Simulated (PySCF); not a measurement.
C3HF4O3S (doublet state).
Z-matrix (Å and degrees, GFN2-xTB geometry), rows numbered from 1:
```
O 
S   1  1.4136
O   2  1.7172  1  107.17
C   3  1.3387  2  113.59  1  -118.32
C   4  1.4865  3  111.91  2    13.66
F   5  1.3994  4  111.77  3   104.55
C   5  1.5503  4  112.19  3  -137.54
F   7  1.3249  5  113.32  4  -176.77
F   7  1.3406  5  109.17  4    63.32
F   7  1.3343  5  111.35  4   -54.71
O   5  1.3598  4  107.42  3   -15.77
H   4  1.0709  3  119.94  2   177.52
```

The hyperfine couplings belong to this conformer and change with its torsions.

Identity: `O=[S@@]1O[CH][C@@](F)(C(F)(F)F)O1` [radical].

Computed with UKS B3LYP, pcH-1 on C F H O S, non-relativistic, mean-field spin-orbit, GIAO in PySCF 2.14.0. The structure is a single GFN2-xTB conformer in the gas phase; no vibrational or solvent corrections. Couplings are sensitive to structure, and on GFN2-xTB geometries they can be far from those on DFT ones. No stability test was run, so a lower SCF solution isn't excluded.

Principal values of hyperfine tensors in MHz (contact, dipolar and spin–orbit terms together), for some of the nuclei:

| atom | isotope | A1 | A2 | A3 |
| --- | --- | --- | --- | --- |
| F6 | 19F | 138.32 | 146.62 | 423.54 |
| C4 | 13C | 27.21 | 28.41 | 258.38 |
| H12 | 1H | -95.18 | -61.46 | -21.96 |
| O3 | 17O | -88.65 | 9.15 | 11.92 |
| C7 | 13C | 19.47 | 20.64 | 25.55 |
| C5 | 13C | -15.52 | -13.14 | -10.48 |
| F8 | 19F | 0.96 | 1.72 | 26.00 |
| O1 | 17O | -8.62 | -4.35 | -2.85 |

Split each tensor into its isotropic and traceless parts, and turn a_iso into mT with g = 2.0029.

a_iso is a third of the trace, T = A − a_iso, and a(mT) = a(MHz)/(g × 13.996). The tensors hold a spin–orbit part: the run splits a_iso into a_FC + a_SO, and T includes its anisotropic share.

```csv
atom,a_iso (MHz),a_FC,a_SO,a_iso (mT),T1,T2,T3
F6,236.16,235.41,0.75,8.424,-97.84,-89.54,187.38
C4,104.67,104.71,-0.04,3.734,-77.46,-76.26,153.72
H12,-59.54,-59.56,0.03,-2.124,-35.65,-1.92,37.57
O3,-22.52,-22.60,0.07,-0.803,-66.12,31.68,34.45
C7,21.89,21.89,0.00,0.781,-2.42,-1.25,3.66
C5,-13.05,-13.05,0.00,-0.465,-2.48,-0.09,2.57
F8,9.56,9.51,0.05,0.341,-8.60,-7.84,16.44
O1,-5.27,-5.26,-0.01,-0.188,-3.34,0.92,2.42
```

What spin density at the nucleus of H12 lies behind its contact coupling (g_N = 5.58569)?

a_FC = (2μ0/3) gₑ μB g_N μN ρ(0)/(2S·h) = 800.24 MHz × g_N × ρ(0)/(2S), with ρ in bohr⁻³. With a_FC = -59.56 MHz and 2S = 1, ρ(0) = -0.01333 bohr⁻³. In magnitude that is 4.2 % of the 1/π = 0.318 of a free hydrogen atom.

F9 (19F, g_N = 5.25774) isn't in the table. Its spin density at the nucleus is 0.005214 bohr⁻³. What is its contact coupling?

By the same relation, a_FC = 21.9 MHz. Its full tensor has the principal values 10.73, 11.86, 43.34 MHz.

Name the largest traceless tensor T of the table and describe it.

F6: -97.8, -89.5, 187.4 MHz (the dipolar term alone has -98.3, -89.9, 188.2), nearly axial, close to the ratio −1:−1:+2.

In a single crystal, with the field along each principal axis of the tensor of H12 in turn, what first-order splitting does this nucleus give (isotropic g, quadrupole terms neglected)?

2 lines (I = 1/2), spaced by |A_i|/(g × 13.996): 3.40, 2.19, 0.78 mT along the axes of A1, A2 and A3.

On one thread, Arm Neoverse V1 (aarch64) (shared host), this took 2.1 min wall (with the writing of density and orbital grids) and 1.2 GiB of memory at its peak.
